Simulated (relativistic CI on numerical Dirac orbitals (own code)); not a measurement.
Calculated at this level of theory: Dirac-Coulomb-Breit CI, orbitals from a KLI potential per configuration, QED by a radiative potential, unscaled Slater integrals (own radial code, finite nucleus).

Configurations in the expansion (outside the closed core [Ne]): 3s2, 3s 3p, 3p2, 3s 3d, 3d2, 3p 3d, 3p 4s, 3s 4s, 3d 4s, 3s 4p, 3s 4d, 3s 4f, 3s 5s, 3s 5p, 4s2, 3s 5d, 3s 5f, 3s 5g, 3s 6s, 3s 6p, 3s 6d. Levels of other configurations are missing.

At this charge energies of transitions that change n are usually good to better than 1 %, and those within a shell (Δn = 0) to a few per cent.

Outline of the computed level scheme of Rg C. Lowest level of each configuration: 3s2 1S_0 at 0.0 eV; 3s 3p 3P°_0 at 268.0 eV; 3p2 3P_0 at 636.0 eV; 3s 3d 3D_1 at 3527.5 eV; 3p 3d 3F°_2 at 3810.6 eV; 3d2 3F_2 at 7080.2 eV; 3s 4s 3S_1 at 9197.2 eV; 3s 4p 3P°_0 at 9334.8 eV; 3p 4s 3P°_0 at 9512.6 eV.

Some strong electric-dipole decays among the lowest 43 levels: 3s 4s 1S_0 → 3s 3p 1P°_1 (4.7e+14 s⁻¹); 3p 4s 3P°_0 → 3p2 3P_1 (4.6e+14 s⁻¹); 3s 4s 3S_1 → 3s 3p 3P°_2 (4.0e+14 s⁻¹); 3s 4p 3P°_1 → 3s2 1S_0 (3.5e+14 s⁻¹); 3p2 1S_0 → 3s 3p 1P°_1 (2.6e+14 s⁻¹); 3p 4s 3P°_1 → 3p2 1D_2 (2.3e+14 s⁻¹); 3s 3d 3D_2 → 3s 3p 3P°_1 (2.2e+14 s⁻¹); 3p 3d 3F°_3 → 3s 3d 3D_2 (2.2e+14 s⁻¹).

LS names give the leading component of a level, which can be under half, so a name can repeat, a term be missing and a line seem to break the LS rules.

Timing: the run behind this needed 1.2 s (wall time) on one thread (processor not recorded).
